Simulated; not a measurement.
Reaction (formal exchange of groups at a Ge–F bond): `C[O][GeH]([F])[Cl]` + `COCOC=O` → `C[O][GeH]([Cl])[O]C` + `O=COCF`

Computed with an electronic-structure code on PBE0-D4/def2-TZVP structures; ΔE is electronic, products minus reactants. CBS: MP2 limit from def2 TZ/QZ plus the TZ coupled-cluster correction, frozen cores. This one scheme is used for every species. DFT in def2-TZVPP. For Ge outer-core shells are correlated without core-valence functions, which leaves a few kJ/mol of doubt a bond. Scalar relativity is left out up to krypton. Each species was taken in one conformer, which may not be the lowest.

```csv
level,ΔE (eV)
ωB97M-V,0.37
MP2/def2-QZVPP,0.37
SCS-MP2/def2-QZVPP,0.38
MP2/CBS(def2),0.37
```

Problem. What does CCSD(T)/CBS give? (An estimate is asked.)

Solution. The program gave: +0.36 eV. The listed levels differ from it by 0.01, 0.01, 0.02, 0.01 eV.

Largest T1 diagnostic among the species: 0.015.

The D4 term adds −0.04 eV with B3LYP and −0.02 eV with PBE0; it sums over pairs of atoms, weighted by their polarisabilities, and B3LYP, whose exchange is more repulsive, gets the larger term.

B3LYP here is the variant with VWN-RPA as its local correlation; programs differ in this.

CCSD(T)/CBS has its own doubt, a few kJ/mol and more with outer-core shells, so smaller differences from it don't rank the levels.

Wall times of runs on species here (8 to 13 atoms): PBE0-D4/def2-TZVPP single point (4 runs), 2.2 to 6.5 s each on 2 to 4 threads, plus one NVIDIA H100 GPU for one of the runs; PBE0-D4/def2-TZVP vibrational analysis (2 runs), 2.7 to 3.2 min each on 4 threads. They ran on AMD EPYC 7R13 or Arm Neoverse V1 (where recorded). Some hosts and some GPUs were shared, and the program was a development build.
